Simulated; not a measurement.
Reactions of `FB(F)Cl`.

Calculated with an electronic-structure code (gas phase, PBE0-D4/def2-TZVP geometries, no zero-point term in ΔE). CCSD(T)/CBS adds triple-zeta CCSD(T) − MP2 to the extrapolated MP2 energy (def2 sets, frozen cores). This one scheme is used for every species. Functionals use def2-TZVPP. For Se outer-core shells are correlated without core-valence functions, which leaves a few kJ/mol of doubt a bond. Scalar relativity is left out up to krypton. One conformer a species, not always the lowest. Close contacts that the SMILES don't draw, and that count in the energies: Se···B 2.35 Å in `CBC[SeH]`.

```json
{"reaction": "`FB(F)Cl` + `CBC[SeH]` → `FB(Cl)[SeH]` + `CBCF`", "ωB97X-V (kJ/mol)": "143", "CCSD(T)/CBS(def2) (kJ/mol)": "158"}
{"reaction": "`FB(F)Cl` + `C[Se][SiH](O)F` → `C[Se]B(F)Cl` + `O[SiH](F)F`", "ωB97X-V (kJ/mol)": "-19", "CCSD(T)/CBS(def2) (kJ/mol)": "-26"}
{"reaction": "`FB(F)Cl` + H₂ → `FBF` + HCl", "ωB97X-V (kJ/mol)": "52", "CCSD(T)/CBS(def2) (kJ/mol)": "50"}
{"reaction": "`FB(F)Cl` + acetic acid → `CC(=O)OB(F)F` + HCl", "ωB97X-V (kJ/mol)": "-10", "CCSD(T)/CBS(def2) (kJ/mol)": "-14"}
{"reaction": "`FB(F)Cl` + silanol → `FB(F)O[SiH3]` + HCl", "ωB97X-V (kJ/mol)": "-55", "CCSD(T)/CBS(def2) (kJ/mol)": "-58"}
{"reaction": "`FB(F)Cl` + propene → `C=C(C)B(F)Cl` + H–F", "ωB97X-V (kJ/mol)": "117", "CCSD(T)/CBS(def2) (kJ/mol)": "109"}
{"reaction": "`FB(F)Cl` + `C[SiH2]C` → `C[SiH2]CB(F)F` + HCl", "ωB97X-V (kJ/mol)": "52", "CCSD(T)/CBS(def2) (kJ/mol)": "50"}
```

Largest T1 diagnostic: 0.015, for `CC(=O)O`.

Wall times of runs on species here (2 to 13 atoms): PBE0-D4/def2-TZVPP single point (19 runs), 0.05 to 3.6 s each on 2 to 4 threads, plus one NVIDIA H100 GPU for one of the runs; PBE0-D4/def2-TZVP vibrational analysis (17 runs), 0.15 s to 3.8 min each on 2 to 4 threads. They ran on various AMD EPYC, Arm Neoverse and Intel Xeon processors (where recorded). Some hosts and some GPUs were shared with other jobs. The program was a development build.
